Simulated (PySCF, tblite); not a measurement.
Isomers of C5H14FNSi2. Computed values, GFN2-xTB/tblite, gas phase, harmonic and unscaled. Errors from tens to a few hundred cm⁻¹ against measured bands are possible. Modes of hydrogen on silicon can be 10 to 20 % off. One conformer each.

Electronic energies: PBE0/pcSseg-1 single points on the GFN2-xTB geometries (PySCF, gas phase).

| SMILES | electronic energy, lowest = 0 (kJ/mol) |
| --- | --- |
| CC[C@@H]1C[C@H]1N([SiH3])[SiH2]F | 0.0 |
| F[SiH2]CN(C[SiH3])C1CC1 | 166.6 |
| F[SiH2]N(CC[SiH3])C1CC1 | 55.2 |
| CC[Si@@H](N[SiH3])C1(F)CC1 | 113.8 |
| C[C@H]([SiH3])N([SiH2]F)C1CC1 | 105.3 |
| C[Si@H](F)N(C[SiH3])C1CC1 | 46.9 |

Q: How do GFN2-xTB zero-point energies change the relative energies?

A: 
```csv
SMILES,ZPE (kJ/mol),of it from modes above 1550 cm⁻¹,electronic (kJ/mol),"with ZPE, lowest = 0 (kJ/mol)",lowest mode (cm⁻¹),rings
CC[C@@H]1C[C@H]1N([SiH3])[SiH2]F,462.5,231.0,0.0,0.0,16,1
C[Si@H](F)N(C[SiH3])C1CC1,464.7,235.7,46.9,49.1,40,1
F[SiH2]N(CC[SiH3])C1CC1,461.9,231.2,55.2,54.6,20,1
C[C@H]([SiH3])N([SiH2]F)C1CC1,461.2,231.2,105.3,104.0,16,1
CC[Si@@H](N[SiH3])C1(F)CC1,462.6,238.0,113.8,113.9,26,1
F[SiH2]CN(C[SiH3])C1CC1,458.5,229.4,166.6,162.6,39,1
```

The zero-point energies span 6.2 kJ/mol, from `F[SiH2]CN(C[SiH3])C1CC1` to `C[Si@H](F)N(C[SiH3])C1CC1`. The order is unchanged.

Q: And how do the electronic energies of GFN2-xTB itself compare?

A: `CC[C@@H]1C[C@H]1N([SiH3])[SiH2]F` 0.0; `C[Si@H](F)N(C[SiH3])C1CC1` 128.2; `F[SiH2]N(CC[SiH3])C1CC1` 99.3; `C[C@H]([SiH3])N([SiH2]F)C1CC1` 100.6; `CC[Si@@H](N[SiH3])C1(F)CC1` 243.6; `F[SiH2]CN(C[SiH3])C1CC1` 200.9 kJ/mol, lowest = 0. Against the energies above, taken from the same isomer `CC[C@@H]1C[C@H]1N([SiH3])[SiH2]F`, the largest difference is 129.8 kJ/mol.

Q: What do entropy and thermal enthalpy add at 298.15 K and 1 bar (rigid rotor, harmonic oscillator, one conformer each)?

A: 
```
                    SMILES  point group  symmetry number  S (J/(mol K))  H − H(0) (kJ/mol)  ZPE + H − H(0) − TS (kJ/mol)
 C[Si@H](F)N(C[SiH3])C1CC1           C1                1          478.1              36.87                         359.0
CC[Si@@H](N[SiH3])C1(F)CC1           C1                1          488.8              38.13                         355.0
   F[SiH2]CN(C[SiH3])C1CC1           C1                1          468.5              35.61                         354.5
```

Not tabulated: `CC[C@@H]1C[C@H]1N([SiH3])[SiH2]F` (lowest mode only 16 cm⁻¹); `F[SiH2]N(CC[SiH3])C1CC1` (lowest mode only 20 cm⁻¹); `C[C@H]([SiH3])N([SiH2]F)C1CC1` (lowest mode only 16 cm⁻¹).

Wall-clock times with 23 atoms in the input: PBE0/pcSseg-1 NMR shielding in PySCF (6 runs), 96 s to 3.2 min each. They ran on one thread of Arm Neoverse N1 or Intel Xeon at 2.5 GHz. The hosts were shared with other jobs.
